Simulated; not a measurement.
Results of a calculation; reference values are marked as such.
The sulfur ion S2+, 14 electrons, occupied as [Ne] 3s1 3p2 4f1 (not the ground configuration). Level of theory: scalar-relativistic Kohn-Sham, exchange-only LDA, spin-unpolarised, spherical densities, finite nucleus; Fermi nuclear charge, rms radius 3.2611 fm (a radial shooting solver on a logarithmic mesh with Libxc functionals).

Normalised radial functions P(r) = r R(r), r in bohr:

r	3s	4f
0.003135	0.0372	0.0000
0.004753	0.0548	0.0000
0.007205	0.0795	0.0000
0.01083	0.1123	0.0000
0.01642	0.1544	0.0000
0.0249	0.2014	0.0000
0.03774	0.2405	0.0000
0.05721	0.2446	0.0000
0.08603	0.1748	0.0000
0.1304	-0.0061	0.0000
0.1977	-0.2699	0.0002
0.2997	-0.4570	0.0008
0.4543	-0.3196	0.0032
0.6887	0.2158	0.0112
1.036	0.7787	0.0345
1.57	0.8537	0.0952
2.38	0.4312	0.2144
3.607	0.0875	0.3725
5.468	0.0052	0.4462
8.223	0.0001	0.2831
12.47	0.0000	0.0645
18.9	0.0000	0.0034

3s: eigenvalue -46.116 eV, 2 radial nodes at r = 0.129, 0.597 bohr, <r> = 1.52 bohr, 90 % of the charge inside 2.26 bohr. 4f: eigenvalue -5.671 eV, 0 radial nodes, <r> = 5.81 bohr, 90 % of the charge inside 8.56 bohr.

Timing: the run behind this took 0.06 s of wall time on one thread (processor not recorded).
